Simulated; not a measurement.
CH₅ClNNbO, SMILES `[CH3][Nb](=[NH])([OH])[Cl]`. Charge 0, multiplicity 1. Nb takes the def2 core potential.

```xyz
10

C     0.5558   -1.0450   -0.9006
Nb   -0.3462    0.2561    0.5455
N     1.0175    1.1179    1.1878
O    -1.4172    1.4993   -0.4099
Cl   -1.3956   -1.0406    2.1478
H     1.1380   -0.4932   -1.6421
H     1.2310   -1.7341   -0.3824
H    -0.2200   -1.6267   -1.4118
H     1.7519    1.6766    1.5952
H    -2.3153    1.3896   -0.7295
```

Q: What are the harmonic wavenumbers in cm⁻¹ at PBE0-D4/def2-TZVP (finite differences of forces, unscaled)? (An estimate is asked.)

A: the program gave: 113, 132, 139, 164, 187, 210, 261, 395, 406, 488, 525, 544, 560, 656, 722, 1028, 1184, 1410, 1419, 3023, 3111, 3134, 3651, 3908.

Q: Is this a minimum?

A: Yes, all 24 modes are real.

Q: Give the ideal-gas thermochemistry at 298.15 K and 1 bar (rigid rotor, harmonic oscillator; point group C1, symmetry number 1).

A: Zero-point energy 163.7 kJ/mol; H(298) − E = 189.4 kJ/mol; entropy 384.2 J/(mol·K), of which translation 173.3, rotation 116.8, vibration 94.2; G(298) − E = 74.8 kJ/mol.

Q: And at 400, 500, 600, 800 and 1000 K?

A: 
```
T (K)  H − E (kJ/mol)  S (J/mol/K)  G − E (kJ/mol)
  400           203.5        424.9            33.6
  500           218.8        458.9           -10.7
  600           235.0        488.3           -58.1
  800           269.4        537.9          -160.9
 1000           306.1        578.7          -272.6
```

Q: Rotational constants (cm⁻¹)?

A: 0.1036, 0.06051, 0.05682.

Wall-clock times of runs on this molecule (10 atoms): PBE0-D4/def2-TZVP relaxation, 32 s; PBE0-D4/def2-TZVP vibrational analysis, 2.1 min. They ran on 4 threads (processor not recorded). The program was a development build.
